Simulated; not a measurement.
Consider the redistribution: `[SiH3]C[SiH2][TeH]` + `C[SiH]1[SiH2]S1` → `[SiH3][SiH]1[SiH2]S1` + `CC[SiH2][TeH]`.

Isolated molecules relaxed with PBE0-D4/def2-TZVP; ΔE leaves out vibrations. CCSD(T)/CBS is the MP2 limit (def2-TZVPP, def2-QZVPP) plus CCSD(T) − MP2 in def2-TZVPP, frozen cores. Elements past krypton have def2 core potentials. For Te outer-core shells are correlated without core-valence functions, which leaves a few kJ/mol of doubt a bond. Each species was taken in one conformer, which may not be the lowest.

```json
{"species": "`[SiH3]C[SiH2][TeH]`", "HF/def2-TZVPP energy (Eh)": "-887.45512"}
{"species": "`C[SiH]1[SiH2]S1`", "HF/def2-TZVPP energy (Eh)": "-1016.84220"}
{"species": "`[SiH3][SiH]1[SiH2]S1`", "HF/def2-TZVPP energy (Eh)": "-1267.88738"}
{"species": "`CC[SiH2][TeH]`", "HF/def2-TZVPP energy (Eh)": "-636.39248"}
```

(1) Work out ΔE.

Largest T1 diagnostic among the species: 0.014.

Results:

(1) ΔE = (-1267.88738) + (-636.39248) − (-887.45512) − (-1016.84220) = 0.01746 Eh = +45.8 kJ/mol. CCSD(T)/CBS gives +46.2 kJ/mol.

From PBE to PBE0 (25 % exact exchange), in def2-TZVPP and without D4, ΔE moves by +4.3 kJ/mol.

Wall-clock times of runs on species here (10 to 12 atoms): PBE0-D4/def2-TZVPP single point (4 runs), 1.9 to 8.5 s each; CCSD(T)/def2-TZVPP single point (4 runs), 1.7 to 9.3 min each. They ran on 2 to 4 threads of various AMD EPYC, Arm Neoverse and Intel Xeon processors. The hosts were shared, so the times are rough. The program was a development build.
